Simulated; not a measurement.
Problem. Ionisation of the radium ion Ra+, [Rn] 7s1, to [Rn] as the strength of local exchange is varied. Calculated with a radial shooting solver on a logarithmic mesh with Libxc functionals: scalar-relativistic Kohn-Sham, Slater X-alpha exchange (alpha = 2/3 is LDA exchange), no correlation, spin-polarised, spherical densities, finite nucleus; open shells are filled with parallel spins first (spin-orbit coupling, left out, can overturn this in heavy ions); Fermi nuclear charge, rms radius 5.7211 fm.

alpha  E(Ra+) (hartree)  exchange (hartree)  IE (eV)  -e of the level emptied (eV)  <r> of it (bohr)
0.567       -24878.5170           -351.2457    9.261                    7.000 (7s)             4.469
0.643       -24925.9799           -399.0813    9.679                    7.433 (7s)             4.375
0.667       -24940.9869           -414.2243    9.813                    7.572 (7s)             4.346
0.675       -24945.9912           -419.2760    9.857                    7.619 (7s)             4.336
0.72        -24974.1592           -447.7281   10.111                    7.884 (7s)             4.284
0.876       -25072.0524           -546.8459   11.015                    8.833 (7s)             4.113
0.911       -25094.0677           -569.1870   11.223                    9.052 (7s)             4.077
x           -25043.1470           -517.5409   10.745                    8.548 (7s)             4.162

Which alpha was used in the last row?

Solution. alpha = 0.83. NIST Atomic Spectra Database: 10.147 eV (measured). The Delta-SCF value meets it near alpha = 0.73.

Timing: 16 timed runs behind this needed 0.28 to 0.32 s of wall time each (median 0.3 s), on one thread (processor not recorded).
